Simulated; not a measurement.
A set of 12 reactions (ligand exchange), with CCSD(T)/CBS values in kJ/mol:

```tsv
reaction	ΔE
`N=C[SiH3]` + `[GeH3][SeH]` → `[SiH3][Se][GeH3]` + `C=N`	-82.9
`N[Si](N)(N)O` + HCl → `N[Si](N)(N)Cl` + H₂O	3.7
`CCB(C)[SiH3]` + `[AlH2][SeH]` → `[AlH2][Se][SiH3]` + `CBCC`	-85.8
`O[SiH2]N[SiH](O)O` + H–F → `O[SiH2]N[SiH](O)F` + H₂O	-39.6
`C[SiH](F)Cl` + `C[SeH]` → `C[Se][SiH](F)Cl` + CH₄	-58.1
`C[O][Sn][F]` + NH₃ → `[NH2][Sn][F]` + CH₃OH	34.5
`BO[SiH2][GeH3]` + NH₃ → `N[SiH2][GeH3]` + `BO`	39.3
`CCO[SiH2]P` + CH₃OH → `CO[SiH2]P` + `CCO`	1.2
`C[SiH](F)[SiH2]S` + HBr → `C[SiH](F)Br` + `[SiH3]S`	-115.2
`[AlH2]/[CH]=[CH]/[SnH3]` + `CCN` → `CC[NH][SnH3]` + `C=[CH][AlH2]`	-11.7
`[CH3][In]([F])[O][SiH3]` + HCl → `[CH3][In]([F])[Cl]` + `O[SiH3]`	-66.5
`FB(Cl)OC(F)(F)F` + H₂Se → `FB(Cl)[SeH]` + `OC(F)(F)F`	42.5
```

Calculated with an electronic-structure code (gas phase, PBE0-D4/def2-TZVP geometries, no zero-point term in ΔE). CBS: MP2 limit from def2 TZ/QZ plus the TZ coupled-cluster correction, frozen cores. This one scheme is used for every species. Functionals use def2-TZVPP. B3LYP here is the variant with VWN-RPA as its local correlation; programs differ in this. def2 core potentials past Kr. For Br, Ge, In, Se, Sn outer-core shells are correlated without core-valence functions, which leaves a few kJ/mol of doubt a bond. Scalar relativity is left out up to krypton. Each species was taken in one conformer, which may not be the lowest.

Problem. Give the mean, mean absolute and largest difference (level minus CCSD(T)/CBS, kJ/mol) for: PBE-D4, PBE0-D4, B3LYP-D4, ωB97X-V, ωB97M-V, PBE0, B3LYP, SCS-MP2/def2-TZVPP, CCSD/def2-TZVPP, CCSD(T)/def2-TZVPP, HF/def2-QZVPP, MP2/def2-QZVPP, SCS-MP2/def2-QZVPP, MP2/CBS(def2). (Estimate.)

Solution. Computed: 
```csv
level,mean,mean absolute,largest
PBE-D4,0.4,6.6,17.4
PBE0-D4,-0.8,4.9,-12.4
B3LYP-D4,1.2,2.9,-7.4
ωB97X-V,0.9,2.8,-6.7
ωB97M-V,-0.1,3.2,-8.7
PBE0,-1.3,5.3,-14.7
B3LYP,0.7,4.8,-11.2
SCS-MP2/def2-TZVPP,0.1,2.0,-6.1
CCSD/def2-TZVPP,2.3,3.5,8.2
CCSD(T)/def2-TZVPP,2.5,3.0,6.9
HF/def2-QZVPP,-1.4,10.5,22.8
MP2/def2-QZVPP,-2.6,3.1,-8.7
SCS-MP2/def2-QZVPP,-1.1,1.8,-7.9
MP2/CBS(def2),-3.8,4.3,-10.2
```

The largest T1 diagnostic in the set is 0.017, for `C[O][Sn][F]` (customary mark 0.02).

CCSD(T)/CBS is a level of theory with its own doubt, and the functionals carry their triple-zeta basis error, so these figures describe this set and don't rank the functionals.

Wall times of runs on species here (2 to 16 atoms): PBE-D4/def2-TZVPP single point (44 runs), 0.2 to 15 s each on 2 to 4 threads, plus one NVIDIA H100 GPU for 2 of the runs; B97M-V/def2-TZVPP single point (36 runs), 0.45 to 21 s each on 2 to 4 threads; MP2/def2-QZVPP single point (32 runs), 2.5 to 46 s each on 2 to 4 threads, plus one NVIDIA H100 GPU for 4 of the runs; PBE0-D4/def2-TZVP vibrational analysis (36 runs), 0.8 s to 5.1 min each on 2 to 4 threads, plus one NVIDIA H100 GPU for 2 of the runs. They ran on various AMD EPYC, Arm Neoverse and Intel Xeon processors (where recorded). Some hosts and some GPUs were shared, so the times are rough. The program was a development build.
